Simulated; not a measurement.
Ideal-gas functions of CH$_{5}$PSSi (`C[SiH]1PS1`) at 800 K and 1 bar, from a frequency run at PBE0-D4/def2-TZVP.

Molar mass 108.18 g/mol, point group C1 (symmetry number 1), electronic degeneracy 1, moments of inertia 97.985, 184.816, 242.15 u Å². Harmonic wavenumbers (cm⁻¹, unscaled): 142, 164, 196, 405, 441, 562, 574, 668, 703, 767, 786, 823, 901, 1272, 1441, 1444, 2246, 2340, 3052, 3135, 3153.

Use S(trans) = R[1.5 ln M + 2.5 ln T − 1.1517]; rotational temperatures θ = 24.2544 K / I; S(rot) = R[ln(√π/σ · √(T³/θAθBθC)) + 1.5]; for each mode x = 1.438777 ν̃/T, S = R[x/(eˣ − 1) − ln(1 − e⁻ˣ)] and H = RT x/(eˣ − 1); 1 cm⁻¹ = 0.0119627 kJ/mol; R = 8.31446 J/(mol·K).

Task: By hand: the entropy, in J/(mol·K).

Result: Translation 187.8. Rotation: θ = 0.2475, 0.1312, 0.1002 K, giving 124.4. Vibration, mode by mode: 19.69, 18.50, 17.03, 11.13, 10.46, 8.57, 8.41, 7.27, 6.90, 6.27, 6.10, 5.77, 5.16, 3.04, 2.39, 2.38, 0.75, 0.65, 0.22, 0.20, 0.19, in all 141.1. Electronic 0.0. Sum 453.3 J/(mol·K).

Task: By hand: H − E and G − E in kJ/mol, counted from the electronic energy.

Result: Zero-point energy ½ × 25215 × 0.0119627 = 150.8; thermal vibration 57.9; translation, rotation and pV give 4 RT = 26.6. H − E = 235.3 kJ/mol, and G − E = 235.3 − 800 × 453.3/1000 = -127.3 kJ/mol.

Vibration gives 31 % of the entropy, 19.7 J/(mol·K) of it from the mode under 150 cm⁻¹: soft modes count most, and the harmonic formula is weakest for them. The sum counts one conformer and one mirror image; others add a mixing term.

Wall-clock times of runs on this molecule (9 atoms): PBE0-D4/def2-TZVP relaxation, 36 s; PBE0-D4/def2-TZVP vibrational analysis, 2.8 min. They ran on 2 threads of Arm Neoverse V2. The hosts were shared, and the program was a development build.
